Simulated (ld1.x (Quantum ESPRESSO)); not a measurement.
Debugging a pseudopotential input (terbium, ld1.x (Quantum ESPRESSO) 7.5)

Command:

```bash
ld1.x < Tb.in > Tb.out
```

Input:

```
&input
   title='Tb', zed=65., rel=1, dft='PBE', iswitch=3,
   config='[Xe] 4f8 5d1.5 6s1.5 6p0',
   nld=3, rlderiv=2.55, eminld=-6.0, emaxld=5.0, deld=0.02
 /
 &inputp
   pseudotype=2, tm=.true., lloc=1,
   nlcc=.true., rcore=1.40,
   file_pseudopw='Tb.UPF', file_wfcaegen='ae.wfc', file_wfcncgen='nc.wfc', file_beta='beta', file_chi='chi'
 /
3
5S  1  0   2.00   0.00  2.35  2.35  0.0
5D  3  2   1.50   0.00  1.95  1.95  0.0
5P  2  1   7.00   0.00  2.30  2.30  0.0
 &test
   configts(1)='5s2 5p6 5d1.5 6s1.5 6p0'
 /
```

This is an input that runs to its end, with one change: occupation of 5P in the list raised by one against config. The unchanged file is no sound one. The potential misses its own reference levels by up to 0.3 eV. ld1.x takes every shell without a wave as core, so the model core holds the 6s electrons as well and exchange and correlation see them twice. This cancels in the reference configuration, but the file is broken for other ones, and its errors say nothing about a proper core correction.

Task: How does the run end?

Result: The program refuses the input: "read_psconfig: occupations (l) wrong".

```
Program LD1 v.7.5

 %%%%%%%%%%%%%%%%%%%%%%%%%%%%%%%%%%%%%%%%%%%%%%%%%%%%%%%%%%%%%%%%%%%%%%%%%%%%%%
     Error in routine read_psconfig (3):
     occupations (l) wrong
 %%%%%%%%%%%%%%%%%%%%%%%%%%%%%%%%%%%%%%%%%%%%%%%%%%%%%%%%%%%%%%%%%%%%%%%%%%%%%%

     stopping ...
```
